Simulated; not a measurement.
Values are calculated unless marked as measured or tabulated.
All-electron atom: neutral francium in [Rn] 5f0.5 7p0.5 (fractional occupations, a model configuration). Code: a radial shooting solver on a logarithmic mesh with Libxc functionals. Model: Dirac Kohn-Sham, PBEsol, spin-unpolarised, spherical densities, finite nucleus; open shells fill j = l - 1/2 first; Fermi nuclear charge, rms radius 5.6951 fm.

Spin-orbit splittings of the eigenvalues, e(l+1/2) - e(l-1/2), with zeta = 2 splitting/(2l+1) and mean radii in bohr:

| shell | occ. | splitting (eV) | zeta (eV) | <r> j=l-1/2 | <r> j=l+1/2 |
|---|---|---|---|---|---|
| 2p | 6 | 2907 | 1938 | 0.05012 | 0.05967 |
| 3p | 6 | 659.6 | 439.7 | 0.1506 | 0.1679 |
| 3d | 10 | 137.5 | 55.01 | 0.1453 | 0.1505 |
| 4p | 6 | 167.0 | 111.3 | 0.3496 | 0.3851 |
| 4d | 10 | 31.07 | 12.43 | 0.3851 | 0.3961 |
| 4f | 14 | 7.620 | 2.177 | 0.3945 | 0.4002 |
| 5p | 6 | 35.86 | 23.91 | 0.7891 | 0.8720 |
| 5d | 10 | 4.973 | 1.989 | 1.017 | 1.050 |
| 6p | 6 | 4.625 | 3.083 | 2.045 | 2.328 |

Empty levels of this run are not shown, since the potential may be unsettled where no density lies.

Time and hardware: the run behind this took 0.37 s on one thread (processor not recorded).
